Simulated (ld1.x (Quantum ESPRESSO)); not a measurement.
# Cutoff test, zirconium, TM

ld1.x (Quantum ESPRESSO) 7.5 input, shortened:

```
&input
   title='Zr', zed=40., rel=1, dft='PW91', iswitch=3,
   config='[Kr] 4d2 5s2 5p0'
 /
 &inputp
   pseudotype=2, tm=.true., lloc=0,
   nlcc=.false.
 /
3
5P  2  1   0.00   0.00  2.80  2.80  0.0
4D  3  2   2.00   0.00  1.85  1.85  0.0
5S  1  0   2.00   0.00  2.80  2.80  0.0
 &test
   configts(1)='4d2 5s2 5p0'
 /
```

The pseudo-atom Hamiltonian at the reference potential is diagonalised in spherical Bessel functions j_l(qr) that vanish at 20 bohr, with q² up to the cutoff. All-electron valence levels (Ry): 5p -0.1107, 4d -0.2676, 5s -0.3296.

Question: How do the lowest levels (Ry) of each channel move with the cutoff, and are there ghosts?

Answer:

```tsv
cutoff (Ry)	p #1	p #2	d #1	d #2	s #1	f #1	Σ f·Δε (mRy)
8	-100.3002	-0.0976	-0.0098	0.0800	-0.3282	0.1061	518.4
10	-139.1397	-0.1054	-0.0462	0.0677	-0.3291	0.1061	443.8
12	-162.2082	-0.1092	-0.1026	0.0590	-0.3294	0.1061	330.3
15	-171.6801	-0.1106	-0.1602	0.0544	-0.3295	0.1061	215.1
18	-171.9482	-0.1106	-0.2208	0.0513	-0.3295	0.1061	93.6
21	-172.0441	-0.1106	-0.2434	0.0505	-0.3296	0.1061	48.5
30	-172.3673	-0.1106	-0.2644	0.0497	-0.3296	0.1061	6.5
35	-172.8050	-0.1107	-0.2669	0.0496	-0.3296	0.1061	1.4
40	-172.8615	-0.1107	-0.2675	0.0496	-0.3296	0.1061	0.2
45	-172.9618	-0.1107	-0.2675	0.0496	-0.3296	0.1061	0.1
50	-173.1634	-0.1107	-0.2676	0.0496	-0.3296	0.1061	0.1
400	-173.4392	-0.1107	-0.2676	0.0496	-0.3296	0.1061	0.0
```

Result: ghost state, extra bound levels that the all-electron valence spectrum of the same l lacks: p at -2359.8 eV (a true bound ghost makes a file unfit for plane-wave use); 10 mRy is reached at 30 Ry and 1 mRy at 40 Ry.

Run time: the calculation behind this took 5.1 s on one thread (processor not recorded).
